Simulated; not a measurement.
Values are calculated unless marked as measured or tabulated.
Species: neutral palladium. Configuration: [Kr] 4d10.

Code: a radial shooting solver on a logarithmic mesh with Libxc functionals. Model: Dirac Kohn-Sham, B86b exchange with PBE correlation, spin-unpolarised, spherical densities, finite nucleus; Fermi nuclear charge, rms radius 4.5318 fm.

Energy parts (hartree):
part                        energy
total                  -5047.47802
kinetic                 5271.89817
electron-nucleus      -12234.43841
Hartree                 2059.94598
exchange-correlation    -144.88376

Orbitals (lengths in bohr, moments of r in powers of bohr; <r^-3> diverges for s and p1/2; r(max) is where P^2 peaks; r(90%) holds 90 % of the orbital's charge):
| orbital | occ. | eigenvalue (hartree) | <1/r> | <r^-3> | r(90%) | r(max) |
|---|---|---|---|---|---|---|
| 1s1/2 | 2 | -887.6717 | 48.24 | - | 0.0571 | 0.02065 |
| 2s1/2 | 2 | -129.5675 | 11.09 | - | 0.214 | 0.1169 |
| 2p1/2 | 2 | -120.1815 | 11.07 | - | 0.192 | 0.09051 |
| 2p3/2 | 4 | -114.3221 | 10.43 | 3252 | 0.198 | 0.09467 |
| 3s1/2 | 2 | -23.36122 | 3.863 | - | 0.559 | 0.3419 |
| 3p1/2 | 2 | -19.65608 | 3.767 | - | 0.560 | 0.3285 |
| 3p3/2 | 4 | -18.63488 | 3.612 | 576.0 | 0.575 | 0.3382 |
| 3d3/2 | 4 | -12.07519 | 3.444 | 87.72 | 0.564 | 0.2807 |
| 3d5/2 | 6 | -11.87160 | 3.404 | 82.79 | 0.569 | 0.2836 |
| 4s1/2 | 2 | -3.13531 | 1.461 | - | 1.38 | 0.8517 |
| 4p1/2 | 2 | -1.99371 | 1.335 | - | 1.52 | 0.8936 |
| 4p3/2 | 4 | -1.83104 | 1.286 | 91.60 | 1.57 | 0.9187 |
| 4d3/2 | 4 | -0.15927 | 0.8920 | 7.157 | 2.62 | 1.092 |
| 4d5/2 | 6 | -0.14329 | 0.8742 | 6.591 | 2.69 | 1.105 |
| 5s1/2 | 0 | -0.12256 | 0.3740 | - | 5.33 | 2.680 |

The highest occupied level is 4d5/2 at -3.899 eV. The density falls to 0.001 e/bohr^3 at r = 4.08 bohr.

The calculation behind this needed 0.15 s of wall time on one thread (processor not recorded).
